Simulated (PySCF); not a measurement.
Isomers of C7H7NO, mass 121.053 u with the commonest isotopes. Theory: PBE0/pcSseg-1 in PySCF (dipole) on a GFN2-xTB geometry, gas phase. One conformer each, none proved a minimum here; rigid rotors.

Question: Order these by rotational constant A, smallest first.
A. `[H]/[N:1]=[CH:2]\[c:3]1[cH:4][cH:5][cH:6][c:7]([OH:8])[cH:9]1` with N1–C2–C3–C4 3°, C6–C7–O8–H 180°
B. `[CH2:1]=[N:2]/[C:3]([CH:4]=[O:5])=[CH:6]/[C:7]#[C:8][CH3:9]` with C1–N2–C3–C4 -47°, N2–C3–C4–O5 9°
C. `[CH3:1][C:2](=[O:3])[c:4]1[cH:5][cH:6][cH:7][n:8][cH:9]1` with C1–C2–C4–C5 180°
D. `[O:1]=[CH:2][NH:3][C@@:4]12[CH:5]=[CH:6][C@H:7]3[C@@H:8]1[C@@H:9]23` with O1–C2–N3–C4 2°, C2–N3–C4–C5 -142°
E. `[O:1]=[CH:2][NH:3][C@:4]12[CH:5]=[CH:6][C@H:7]1[CH:8]=[CH:9]2` with O1–C2–N3–C4 -3°, C2–N3–C4–C5 18°
F. `[CH3:1][C:2]([CH3:3])([C:4]#[N:5])[c:6]1[cH:7][c:8]1=[O:9]` with C1–C2–C6–C7 -120°

Answer: F (2859 MHz), E (3554 MHz), A (3659 MHz), C (3790 MHz), B (4057 MHz), D (4193 MHz).

Question: Order these by out-of-plane moment Σ m c² = (Ia + Ib − Ic)/2, largest first.
A. `[O:1]=[CH:2][NH:3][C@@:4]12[CH:5]=[CH:6][C@H:7]3[C@@H:8]1[C@@H:9]23` with O1–C2–N3–C4 2°, C2–N3–C4–C5 -142°
B. `[NH2:1][C:2](=[O:3])[C:4]1=[CH:5][C@@H:6]2[C@@H:7]3[C@H:8]1[C@H:9]23` with H–N1–C2–O3 -1° and -176°, N1–C2–C4–C5 9°
C. `[CH2:1]=[N:2]/[C:3]([CH:4]=[O:5])=[CH:6]/[C:7]#[C:8][CH3:9]` with C1–N2–C3–C4 -47°, N2–C3–C4–O5 9°
D. `[H]/[N:1]=[CH:2]\[c:3]1[cH:4][cH:5][cH:6][c:7]([OH:8])[cH:9]1` with N1–C2–C3–C4 3°, C6–C7–O8–H 180°
E. `[CH3:1][C:2](=[O:3])[c:4]1[cH:5][cH:6][cH:7][n:8][cH:9]1` with C1–C2–C4–C5 180°
F. `[CH3:1][C:2]([CH3:3])([C:4]#[N:5])[c:6]1[cH:7][c:8]1=[O:9]` with C1–C2–C6–C7 -120°
G. `[O:1]=[CH:2][NH:3][C@:4]12[CH:5]=[CH:6][C@H:7]1[CH:8]=[CH:9]2` with O1–C2–N3–C4 -3°, C2–N3–C4–C5 18°

Answer: F (54.41 u·Å²), G (32.77 u·Å²), A (28.76 u·Å²), B (17.72 u·Å²), C (6.29 u·Å²), E (1.57 u·Å²), D (0.02 u·Å²).

Question: Order these by radius of gyration √(Σ m r²/M), smallest first.
A. `[NH2:1][C:2](=[O:3])[C:4]1=[CH:5][C@@H:6]2[C@@H:7]3[C@H:8]1[C@H:9]23` with H–N1–C2–O3 -1° and -176°, N1–C2–C4–C5 9°
B. `[O:1]=[CH:2][NH:3][C@:4]12[CH:5]=[CH:6][C@H:7]1[CH:8]=[CH:9]2` with O1–C2–N3–C4 -3°, C2–N3–C4–C5 18°
C. `[CH3:1][C:2](=[O:3])[c:4]1[cH:5][cH:6][cH:7][cH:8][n:9]1` with C1–C2–C4–C5 180°
D. `[CH3:1][C:2]([CH3:3])([C:4]#[N:5])[c:6]1[cH:7][c:8]1=[O:9]` with C1–C2–C6–C7 -120°
E. `[H]/[N:1]=[CH:2]\[c:3]1[cH:4][cH:5][cH:6][c:7]([OH:8])[cH:9]1` with N1–C2–C3–C4 3°, C6–C7–O8–H 180°
F. `[CH2:1]=[N:2]/[C:3]([CH:4]=[O:5])=[CH:6]/[C:7]#[C:8][CH3:9]` with C1–N2–C3–C4 -47°, N2–C3–C4–O5 9°
G. `[O:1]=[CH:2][NH:3][C@@:4]12[CH:5]=[CH:6][C@H:7]3[C@@H:8]1[C@@H:9]23` with O1–C2–N3–C4 2°, C2–N3–C4–C5 -142°
H. `[CH3:1][C:2](=[O:3])[c:4]1[cH:5][cH:6][cH:7][n:8][cH:9]1` with C1–C2–C4–C5 180°

Answer: B (1.927 Å), G (1.956 Å), A (2.036 Å), C (2.080 Å), H (2.104 Å), D (2.158 Å), E (2.186 Å), F (2.524 Å).

| SMILES | point group | Ia (u·Å²) | Ib (u·Å²) | Ic (u·Å²) | κ | μa (D) | μb (D) | μc (D) |
| --- | --- | --- | --- | --- | --- | --- | --- | --- |
| CC(=O)c1cccnc1 | Cs | 133.35 | 404.25 | 534.45 | -0.79 | 0.81 | 0.49 | 0.00 |
| CC(=O)c1ccncc1 | Cs | 130.99 | 411.24 | 539.08 | -0.80 | 0.62 | 2.37 | 0.00 |
| O=CN[C@@]12C=C[C@H]3[C@@H]1[C@H]32 | C1 | 120.53 | 371.30 | 434.31 | -0.87 | 1.19 | 2.07 | 1.78 |
| [H]/N=C\c1cccc(O)c1 | near Cs | 138.11 | 440.37 | 578.45 | -0.80 | 1.96 | 0.09 | 0.01 |
| CC(C)(C#N)c1cc1=O | Cs | 176.78 | 441.31 | 509.27 | -0.84 | 1.06 | 1.31 | 0.00 |
| NC(=O)C1=C[C@@H]2[C@@H]3[C@H]1[C@H]23 | C1 | 118.26 | 401.26 | 484.08 | -0.87 | 2.06 | 3.30 | 0.41 |
| C=N/C(C=O)=C/C#CC | C1 | 124.56 | 652.83 | 764.82 | -0.93 | 2.44 | 0.82 | 1.18 |
| O=CN[C@]12C=C[C@H]1C=C2 | C1 | 142.20 | 339.97 | 416.64 | -0.77 | 2.06 | 2.84 | 0.41 |
| CC(=O)c1ccccn1 | Cs | 133.86 | 391.44 | 522.20 | -0.77 | 3.21 | 0.74 | 0.00 |

Timing: 9 timed runs behind this (PBE0/pcSseg-1 NMR shielding; inputs of 16 atoms) took 20 s to 2.1 min of wall time each (median 26 s), on one thread of Intel Xeon at 2.5 GHz (where recorded). Some hosts were shared, so the times are rough.
